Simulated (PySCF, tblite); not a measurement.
Compound: C7H12.
SMILES with atom numbers: `[CH3:1]/[CH:2]=[C:3]1/[CH2:4][C@@H:5]1[CH2:6][CH3:7]` (hydrogens: H8, H9, H10 on C1; H11 on C2; H12, H13 on C4; H14 on C5; H15, H16 on C6; H17, H18, H19 on C7)

Computed with GFN2-xTB (tblite), gas phase: nudged elastic band of 9 images (0 to 8), spring 0.2 eV/Å², climbing image at the end, force threshold 0.05 eV/Å. The top image wasn't refined or checked by frequencies; at this threshold it can lie a kcal/mol or more above the true saddle point of the method.

Path: rotation about C5–C6 (allylic carbon, chain CH2 carbon), followed by the dihedral C3–C5–C6–C7.

Image 0 (start, dihedral 151°):
```
atom  x, y, z in Å
C1      2.840   -0.518    0.326
C2      2.030    0.738    0.422
C3      0.793    0.844    0.007
C4     -0.409    1.668   -0.157
C5     -0.387    0.212   -0.593
C6     -1.195   -0.810    0.178
C7     -2.655   -0.807   -0.262
H8      2.247   -1.326   -0.095
H9      3.193   -0.814    1.314
H10     3.714   -0.355   -0.304
H11     2.533    1.593    0.859
H12    -0.977    1.925    0.727
H13    -0.417    2.440   -0.914
H14    -0.364    0.025   -1.662
H15    -0.767   -1.804    0.021
H16    -1.130   -0.586    1.246
H17    -3.094    0.177   -0.110
H18    -2.734   -1.057   -1.318
H19    -3.231   -1.533    0.308
```

Image 8 (end, +0.008 eV, dihedral -89°):
```
atom  x, y, z in Å
C1      2.304   -0.902   -0.290
C2      1.895    0.437    0.238
C3      0.694    0.948    0.125
C4     -0.201    2.081    0.386
C5     -0.693    0.840   -0.341
C6     -1.679   -0.079    0.349
C7     -1.668   -1.482   -0.248
H8      1.487   -1.373   -0.831
H9      2.610   -1.554    0.529
H10     3.155   -0.794   -0.962
H11     2.674    1.000    0.740
H12    -0.545    2.244    1.398
H13    -0.065    2.995   -0.174
H14    -0.869    0.936   -1.408
H15    -1.434   -0.136    1.412
H16    -2.684    0.346    0.259
H17    -1.878   -1.446   -1.315
H18    -0.695   -1.946   -0.104
H19    -2.419   -2.106    0.231
```

Question: What do the inner images look like?

Answer: 
Image 1: +0.016 eV, dihedral 166°
```
atom  x, y, z in Å
C1      2.808   -0.572    0.256
C2      2.047    0.710    0.406
C3      0.800    0.872    0.041
C4     -0.371    1.746   -0.083
C5     -0.421    0.295   -0.530
C6     -1.240   -0.699    0.267
C7     -2.618   -0.922   -0.347
H8      2.168   -1.362   -0.129
H9      3.220   -0.882    1.215
H10     3.643   -0.430   -0.431
H11     2.597    1.539    0.836
H12    -0.911    2.007    0.818
H13    -0.369    2.533   -0.825
H14    -0.425    0.107   -1.600
H15    -0.709   -1.654    0.311
H16    -1.345   -0.333    1.290
H17    -3.189    0.003   -0.366
H18    -2.519   -1.288   -1.367
H19    -3.174   -1.659    0.229
```

Image 2: +0.044 eV, dihedral -179°
```
atom  x, y, z in Å
C1      2.758   -0.624    0.186
C2      2.054    0.684    0.381
C3      0.801    0.900    0.064
C4     -0.337    1.821   -0.009
C5     -0.461    0.381   -0.471
C6     -1.291   -0.597    0.340
C7     -2.541   -1.039   -0.411
H8      2.075   -1.383   -0.186
H9      3.192   -0.964    1.126
H10     3.573   -0.504   -0.528
H11     2.651    1.484    0.802
H12    -0.834    2.089    0.915
H13    -0.330    2.619   -0.739
H14    -0.506    0.208   -1.542
H15    -0.688   -1.478    0.578
H16    -1.573   -0.130    1.286
H17    -3.186   -0.189   -0.626
H18    -2.264   -1.510   -1.352
H19    -3.104   -1.759    0.180
```

Image 3: +0.072 eV, dihedral -164°
```
atom  x, y, z in Å
C1      2.692   -0.678    0.117
C2      2.048    0.653    0.357
C3      0.797    0.926    0.081
C4     -0.304    1.893    0.062
C5     -0.502    0.468   -0.425
C6     -1.347   -0.494    0.393
C7     -2.432   -1.151   -0.451
H8      1.969   -1.402   -0.249
H9      3.140   -1.054    1.036
H10     3.490   -0.577   -0.620
H11     2.689    1.420    0.776
H12    -0.762    2.160    1.005
H13    -0.287    2.705   -0.653
H14    -0.585    0.322   -1.497
H15    -0.708   -1.271    0.821
H16    -1.806    0.043    1.227
H17    -3.114   -0.405   -0.854
H18    -1.982   -1.693   -1.280
H19    -3.006   -1.856    0.147
```

Image 4 (top): +0.083 eV, dihedral -148°
```
atom  x, y, z in Å
C1      2.614   -0.733    0.046
C2      2.031    0.616    0.334
C3      0.786    0.947    0.092
C4     -0.274    1.957    0.130
C5     -0.542    0.555   -0.390
C6     -1.409   -0.393    0.426
C7     -2.295   -1.253   -0.466
H8      1.853   -1.417   -0.318
H9      3.068   -1.149    0.945
H10     3.398   -0.645   -0.707
H11     2.711    1.346    0.757
H12    -0.698    2.217    1.091
H13    -0.243    2.785   -0.565
H14    -0.661    0.446   -1.463
H15    -0.771   -1.042    1.031
H16    -2.034    0.181    1.116
H17    -2.977   -0.633   -1.044
H18    -1.682   -1.830   -1.155
H19    -2.883   -1.945    0.133
```

Image 5: +0.071 eV, dihedral -133°
```
atom  x, y, z in Å
C1      2.527   -0.786   -0.027
C2      2.003    0.575    0.313
C3      0.769    0.961    0.102
C4     -0.249    2.011    0.195
C5     -0.583    0.639   -0.365
C6     -1.474   -0.297    0.437
C7     -2.136   -1.340   -0.454
H8      1.731   -1.428   -0.397
H9      2.978   -1.248    0.851
H10     3.299   -0.707   -0.791
H11     2.719    1.264    0.747
H12    -0.645    2.257    1.171
H13    -0.198    2.858   -0.474
H14    -0.730    0.573   -1.438
H15    -0.876   -0.802    1.200
H16    -2.245    0.280    0.956
H17    -2.778   -0.861   -1.192
H18    -1.379   -1.918   -0.979
H19    -2.743   -2.022    0.137
```

Image 6: +0.045 eV, dihedral -119°
```
atom  x, y, z in Å
C1      2.433   -0.837   -0.102
C2      1.967    0.529    0.293
C3      0.747    0.969    0.112
C4     -0.229    2.053    0.259
C5     -0.622    0.718   -0.350
C6     -1.540   -0.211    0.426
C7     -1.965   -1.406   -0.417
H8      1.609   -1.432   -0.486
H9      2.875   -1.349    0.752
H10     3.200   -0.759   -0.873
H11     2.713    1.174    0.744
H12    -0.604    2.279    1.248
H13    -0.153    2.922   -0.380
H14    -0.787    0.700   -1.423
H15    -1.020   -0.564    1.320
H16    -2.428    0.337    0.756
H17    -2.525   -1.078   -1.291
H18    -1.089   -1.955   -0.756
H19    -2.593   -2.082    0.159
```

Image 7: +0.021 eV, dihedral -104°
```
atom  x, y, z in Å
C1      2.340   -0.883   -0.183
C2      1.925    0.480    0.275
C3      0.720    0.970    0.123
C4     -0.214    2.083    0.321
C5     -0.659    0.791   -0.344
C6     -1.605   -0.136    0.394
C7     -1.790   -1.451   -0.354
H8      1.493   -1.430   -0.590
H9      2.765   -1.449    0.646
H10     3.107   -0.800   -0.954
H11     2.696    1.077    0.748
H12    -0.576    2.282    1.321
H13    -0.107    2.976   -0.280
H14    -0.828    0.825   -1.416
H15    -1.200   -0.338    1.388
H16    -2.576    0.353    0.522
H17    -2.226   -1.275   -1.336
H18    -0.830   -1.942   -0.488
H19    -2.445   -2.122    0.198
```

The largest changes of bonds and angles from start to top: C5–C6 1.514 → 1.522 Å, C6–C7 1.526 → 1.523 Å, C5–C4–H12 118.0 → 117.2°, C5–C4–H13 118.9 → 119.5°, C3–C5–H14 117.4 → 116.8°. GFN2-xTB torsional profiles can miss by a kcal/mol or more and can put conformers in the wrong order.

Question: What do single points at PBE0/pcSseg-1 (PySCF, no dispersion term) give on some images?

Answer: 
```csv
image,GFN2-xTB E (eV),DFT E (eV),HOMO (eV),LUMO (eV),dipole (D)
0,0.000,0.000,-6.96,0.55,0.26
2,0.044,0.064,-6.96,0.53,0.26
4,0.083,0.136,-6.94,0.54,0.28
6,0.045,0.076,-6.95,0.54,0.27
8,0.008,0.007,-6.98,0.50,0.24
```

Energies count from image 0 at each level. At the GFN2-xTB top the DFT energy is 3.1 kcal/mol against 1.9; the geometries weren't optimised at the DFT level.

The cost below is that of the whole band run. The run took 2.9 s wall on one thread, Arm Neoverse V1 (aarch64), shared host with 32 logical CPUs at a one-minute load of 12, and the process peaked at 0.19 GiB of memory.
